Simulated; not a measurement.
Task: Bk3+, configuration [Hg] 5f8 6p5 6f1 (not the ground configuration). All-electron calculation, Dirac Kohn-Sham, BP86, spin-unpolarised, spherical densities, finite nucleus; open shells are shared between the two j in proportion to 2j + 1; Fermi nuclear charge, rms radius 5.82 fm (estimated from 0.836 A^(1/3) + 0.57 fm). Program: a radial shooting solver on a logarithmic mesh with Libxc functionals.

Spin-orbit splittings of the eigenvalues, e(l+1/2) - e(l-1/2), with zeta = 2 splitting/(2l+1) and mean radii in bohr:

shell  occ.  splitting (eV)  zeta (eV)  <r> j=l-1/2  <r> j=l+1/2
2p        6            4998       3332      0.04176      0.05270
3p        6            1167      778.3       0.1271       0.1466
3d       10           229.4      91.76       0.1260       0.1317
4p        6           312.4      208.3       0.2909       0.3287
4d       10               ?          ?       0.3234       0.3344
4f       14           15.33      4.381       0.3189       0.3243
5p        6           78.66      52.44       0.6217       0.7016
5d       10           11.74      4.698       0.7725       0.7999
5f        8           1.624     0.4641        1.123        1.151
6p        5           13.57      9.048        1.438        1.655
6f        1         0.07772    0.02221        4.474        4.516

Estimate the 4d splitting.

Result: 56.35 eV (zeta = 22.54 eV).

The run behind this took 0.16 s on one thread (processor not recorded).
